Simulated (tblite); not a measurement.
Parent: `[CH:1]#[C:2][C@@H:3]1[CH2:4][SiH2:5][C@@H:6]([F:7])[C@@H:8]1[F:9]` with C2–C3–C4–Si5 -162°, C3–C4–Si5–C6 14°, C4–Si5–C6–F7 -103°, Si5–C6–C8–F9 81°, C6H8F2Si.

Structures optimised with GFN2-xTB, isolated species. One conformer each, not checked by frequencies here.

```
coordinate of the parent    value
                   C1≡C2  1.197 Å
                   C2–C3  1.449 Å
                   C3–C4  1.541 Å
                  C4–Si5  1.905 Å
                  Si5–C6  1.930 Å
                   C6–F7  1.387 Å
                   C6–C8  1.527 Å
                   C8–F9  1.380 Å
                   C3–C8  1.535 Å
                C1–C2–C3   178.1°
                C2–C3–C4   111.7°
                C2–C3–C8   112.0°
                C4–C3–C8   107.7°
               C3–C4–Si5   105.0°
               C4–Si5–C6    93.0°
               Si5–C6–F7   110.4°
               Si5–C6–C8   104.7°
                F7–C6–C8   108.3°
                C6–C8–F9   107.3°
                C3–C8–C6   108.0°
                C3–C8–F9   110.0°
```

How does the shared frame change in `[CH:1]#[C:2][C@@H:3]1[CH2:4][SiH2:5][C@H:6]([F:7])[C:8]1([F:9])[F:10]` with C2–C3–C4–Si5 -83°, C3–C4–Si5–C6 -14°, C4–Si5–C6–F7 104°, Si5–C6–C8–F9 165°, C6H7F3Si? Atoms pair as C1 = C1, C2 = C2, C3 = C3, C4 = C4, Si5 = Si5, C6 = C6, F7 = F7, C8 = C8, F9 = F9 (parent first).

| parent | relative | value in the relative | change |
| --- | --- | --- | --- |
| C1≡C2 | C1≡C2 | 1.196 Å | -0.001 |
| C2–C3 | C2–C3 | 1.449 Å | 0.000 |
| C3–C4 | C3–C4 | 1.540 Å | -0.001 |
| C4–Si5 | C4–Si5 | 1.910 Å | +0.005 |
| Si5–C6 | Si5–C6 | 1.929 Å | -0.001 |
| C6–F7 | C6–F7 | 1.380 Å | -0.007 |
| C6–C8 | C6–C8 | 1.526 Å | -0.001 |
| C8–F9 | C8–F9 | 1.355 Å | -0.025 |
| C3–C8 | C3–C8 | 1.534 Å | -0.001 |
| C1–C2–C3 | C1–C2–C3 | 178.7° | +0.6 |
| C2–C3–C4 | C2–C3–C4 | 111.1° | -0.6 |
| C2–C3–C8 | C2–C3–C8 | 109.8° | -2.2 |
| C4–C3–C8 | C4–C3–C8 | 106.4° | -1.3 |
| C3–C4–Si5 | C3–C4–Si5 | 105.4° | +0.4 |
| C4–Si5–C6 | C4–Si5–C6 | 93.8° | +0.8 |
| Si5–C6–F7 | Si5–C6–F7 | 110.1° | -0.3 |
| Si5–C6–C8 | Si5–C6–C8 | 102.9° | -1.8 |
| F7–C6–C8 | F7–C6–C8 | 110.1° | +1.8 |
| C6–C8–F9 | C6–C8–F9 | 113.4° | +6.1 |
| C3–C8–C6 | C3–C8–C6 | 110.7° | +2.7 |
| C3–C8–F9 | C3–C8–F9 | 112.4° | +2.4 |

Of the parent's bonds, C8–F9 changes most (-0.025 Å). Bonds of the relative outside the shared frame: C8–F10 1.374 Å. Point group C1 → C1.

How does the shared frame change in `[CH:1]#[C:2][C@@H:3]1[CH2:4][SiH2:5][C@H:6]([Cl:7])[C@H:8]1[F:9]` with C2–C3–C4–Si5 -82°, C3–C4–Si5–C6 -18°, C4–Si5–C6–Cl7 112°, Si5–C6–C8–F9 -87°, C6H8ClFSi? Atoms pair as C1 = C1, C2 = C2, C3 = C3, C4 = C4, Si5 = Si5, C6 = C6, C8 = C8, F9 = F9 (parent first).

```
   parent   relative  value in the relative  change
    C1≡C2      C1≡C2                1.196 Å  -0.001
    C2–C3      C2–C3                1.450 Å  +0.001
    C3–C4      C3–C4                1.539 Å  -0.002
   C4–Si5     C4–Si5                1.904 Å  -0.001
   Si5–C6     Si5–C6                1.925 Å  -0.005
    C6–C8      C6–C8                1.525 Å  -0.002
    C8–F9      C8–F9                1.385 Å  +0.005
    C3–C8      C3–C8                1.534 Å  -0.001
 C1–C2–C3   C1–C2–C3                 178.7°    +0.6
 C2–C3–C4   C2–C3–C4                 110.9°    -0.8
 C2–C3–C8   C2–C3–C8                 109.9°    -2.1
 C4–C3–C8   C4–C3–C8                 108.0°    +0.3
C3–C4–Si5  C3–C4–Si5                 105.2°    +0.2
C4–Si5–C6  C4–Si5–C6                  93.2°    +0.2
Si5–C6–C8  Si5–C6–C8                 105.6°    +0.9
 C6–C8–F9   C6–C8–F9                 107.6°    +0.3
 C3–C8–C6   C3–C8–C6                 110.3°    +2.3
 C3–C8–F9   C3–C8–F9                 108.0°    -2.0
```

Of the parent's bonds, Si5–C6 and C8–F9 change most and about equally (-0.005 to +0.005 Å). Bonds of the relative outside the shared frame: C6–Cl7 1.784 Å. Point group C1 → C1.

The numbers are calculated, not measured.

Timing: 3 timed runs behind this (GFN2-xTB geometry optimisation; inputs of 17 atoms) needed 0.24 to 1.2 s of wall time each, on one thread of Arm Neoverse N1 or Arm Neoverse V1. The hosts were shared with other jobs.
